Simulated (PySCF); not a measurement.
# Electronic absorption of C3H8BNO2

Compound: C₃H₈BNO₂.
SMILES: `C=NB(OC)OC`

The calculation used TDDFT CAM-B3LYP/def2-SVPD, vertical, gas phase, core orbitals frozen in the response in PySCF. One conformer (not necessarily the lowest) at the PBE0-D3(BJ)/def2-SVP geometry, without solvent, vibrations or thermal averaging. Torsions of this conformer, `[CH2:1]=[N:2][B:3]([O:4][CH3:5])[O:6][CH3:7]`: C1–N2–B3–O4 65°, N2–B3–O4–C5 173°, N2–B3–O6–C7 4°.

| state | E (eV) | ν̃ (cm⁻¹) | f | \|μ\| (D) | main configurations (H = HOMO, L = LUMO) |
| --- | --- | --- | --- | --- | --- |
| S1 | 4.29 | 34560 | 0.0015 | 0.31 | H→L (97%) |
| S2 | 6.71 | 54110 | 0.0043 | 0.41 | H→L+1 (82%), H→L+2 (9%) |
| S3 | 7.13 | 57490 | 0.022 | 0.89 | H-1→L (98%) |
| S4 | 7.65 | 61730 | 0.030 | 1.01 | H→L+2 (53%), H→L+4 (11%), H→L+1 (10%) |
| S5 | 7.74 | 62400 | 0.0040 | 0.37 | H-1→L+1 (73%) |
| S6 | 7.84 | 63270 | 0.024 | 0.91 | H-2→L (85%) |
| S7 | 7.95 | 64100 | 0.306 | 3.19 | H→L+5 (43%), H-3→L (28%), H→L+4 (10%) |
| S8 | 8.12 | 65510 | 0.017 | 0.74 | H→L+3 (34%), H-3→L (19%), H-4→L (16%) |
| S9 | 8.17 | 65870 | 0.018 | 0.76 | H→L+3 (34%), H-4→L (18%), H→L+5 (17%) |
| S10 | 8.18 | 65990 | 0.033 | 1.04 | H-4→L (52%), H-3→L (35%) |

Triplets (Tamm–Dancoff): T1 3.63 eV, H→L (95%); T2 5.01 eV, H-3→L (49%), H-5→L (39%); T3 6.52 eV, H→L+1 (68%), H→L+2 (14%); T4 6.85 eV, H-1→L (88%).

The lowest singlet lies at 4.29 eV (289 nm, ultraviolet) and is very weak; its leading configuration is HOMO→LUMO (97%). The most intense listed level is S7 at 7.95 eV (156 nm, f = 0.306), 3.66 eV above S1. Löwdin shares by element: HOMO nitrogen 54%, carbon 16% or more, boron 7%, hydrogen 6% or more (atoms not listed hold the other 17%); LUMO carbon 40% or more, nitrogen 33%, hydrogen 15% or more. Weighted by f, the mean energy of these states is 7.89 eV. Of the 10 states listed, 7 reach f = 0.01 and none stays under 0.0005. The oscillator strengths of these states sum to 0.460; summed over the whole spectrum of an exact calculation they would give the number of electrons, 54 (Thomas–Reiche–Kuhn). All these states lie below the vertical ionisation energy of 9.46 eV (ΔSCF). Only the lowest 10 singlets were computed, as vertical energies without vibronic structure.

Hardware: one thread of an Arm Neoverse N1, on a shared host. Cost: 5.0 min of wall time, 1.1 GiB resident at most.
